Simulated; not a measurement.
C$_{2}$H$_{13}$GaGeSi$_{2}$ (`[CH3][Ga]([SiH3])[GeH]([CH3])[SiH3]`). The species carries charge 0 and has multiplicity 1. Correlated methods include outer-core shells of Ga, Ge, which these sets cover unevenly. Scalar relativity is left out up to krypton.

```xyz
19

C    -1.890   -1.392   -1.364
Ga   -0.194   -0.398   -1.172
Si    1.655   -0.657   -2.714
Ge    0.096    1.086    0.758
C    -1.583    1.548    1.683
Si    1.575    0.023    2.299
H    -2.747   -0.735   -1.200
H    -1.987   -1.876   -2.336
H    -1.928   -2.167   -0.590
H     1.540   -1.850   -3.601
H     2.952   -0.752   -1.987
H     1.732    0.546   -3.595
H     0.798    2.400    0.334
H    -1.380    2.180    2.548
H    -2.086    0.641    2.021
H    -2.251    2.084    1.007
H     2.891   -0.247    1.657
H     1.004   -1.283    2.736
H     1.803    0.850    3.517
```

(1) Give the diagnostics of a CCSD(T)/def2-TZVPP run (frozen core, the Gaussian-basis code of the program). (Best estimate.)

## Answers

(1) The calculation gave: T1 = 0.0121, largest single amplitude 0.015, largest double 0.024, (T) share of the correlation energy 3.7 %, 9 CCSD cycles. The RHF solution is stable towards an unrestricted one. T1 lies under the customary mark of 0.02 for closed shells.
